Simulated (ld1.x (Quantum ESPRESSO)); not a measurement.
polonium (Po): PAW pseudisation with LDA (PZ), non-relativistic reference atom.

ld1.x (Quantum ESPRESSO) 7.5 input, shortened:

```
&input
   title='Po', zed=84., rel=0, dft='PZ', iswitch=3,
   config='[Xe] 4f14 5d10 6s1.75 6p4.25'
 /
 &inputp
   pseudotype=3, lpaw=.true., tm=.true., lloc=-1, rcloc=1.85,
   nlcc=.true., new_core_ps=.true.,
   which_augfun='PSQ', rmatch_augfun_nc=.true.
 /
4
6S  1  0   1.75   0.00  1.65  1.80  0.0
6S  1  0   0.00  -0.25  1.65  1.80  0.0
6P  2  1   4.25   0.00  2.10  2.60  0.0
6P  2  1   0.00   2.05  2.10  2.60  0.0
 &test
   configts(1)='6s1.75 6p4.25'
 /
```

All-electron outer shells of the reference configuration (LDA (PZ), non-relativistic, ld1.x):

```tsv
shell	level (eV)	outermost node (bohr)	outermost maximum (bohr)
5p	-99.74	0.49	0.88
5d	-37.98	0.50	0.99
6s	-13.59	1.07	2.00
6p	-6.05	1.15	2.36
```

(1) Is a potential produced?

Results:

(1) No. ld1.x (Quantum ESPRESSO) 7.5 stopped with "new_paw_hamiltonian: negative rho": the spherical valence density built from the smooth waves and the augmentation charge turned negative at some radius.

Timing: the run behind this lasted 0.15 s of wall time on one thread (processor not recorded).
